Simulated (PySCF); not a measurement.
[Mn(CN)4]2-: Mn(II) (d5), charge -2. The structure is a model geometry with rigid ligands and bond lengths from ionic radii and bond length changed to 0.96 of its base value, not a minimum; coordination tetrahedral, point group Td, metal–donor distances 1.87 Å.

```
9

Mn    0.0000    0.0000    0.0000
C     1.0808    1.0808    1.0808
N     1.7534    1.7534    1.7534
C    -1.0808   -1.0808    1.0808
N    -1.7534   -1.7534    1.7534
C    -1.0808    1.0808   -1.0808
N    -1.7534    1.7534   -1.7534
C     1.0808   -1.0808   -1.0808
N     1.7534   -1.7534   -1.7534
```

Method (PySCF 2.14, density fitting): CASSCF(5,5) with orbitals averaged over all microstates of the shell, strongly contracted NEVPT2 on the averaged canonical orbitals; basis x2c-TZVPall on the metal, x2c-SVPall elsewhere; spin-free X2C; IEF-PCM water; spin-orbit coupling by state interaction with the mean-field operator over all roots.

(1) Which term lies lowest, and with what spin?

(2) Which is the lowest state of another spin?

(3) Give the fitted ligand-field and repulsion parameters.

(4) What magnetic behaviour follows?

Gaps between spin states lean to high spin in this active space.

The job took 12 s on one thread of Arm Neoverse V2 (shared host), with 160 basis functions, launched as `OMP_NUM_THREADS=1 python lf_run.py task.json out`.

Answers

(1) 6A1 (S = 5/2, orbital degeneracy 1), with 2.0 electrons in the lower (e-type) set and 3.0 in the upper (t2-type) set, by NEVPT2.

(2) 4T1 at 15166 cm⁻¹ by NEVPT2; CASSCF alone puts it at 20565 cm⁻¹ above the same ground state.

(3) At CASSCF level (the NEVPT2 levels don't fit a ligand-field model well): orbital energies 0, 0, 8003, 8003, 8003 cm⁻¹; 10Dq = 8003 cm⁻¹; B = 824 cm⁻¹; C = 3499 cm⁻¹; B over its free-ion value at the same level 0.741; the fit misses the states by 583 cm⁻¹ rms, so splittings below that are unsure; ζ = 262 cm⁻¹ (free ion 317).

(4) The ground multiplet follows a spin Hamiltonian with S = 5/2, g = 2.002, 2.002, 2.002, D = 0 (spin-orbit part alone); the lowest levels hold 100 % of the spin-free ground state. μeff is 5.92 μB at 300 K and 5.92 μB at 10 K; the spin-only value is 5.92 μB.
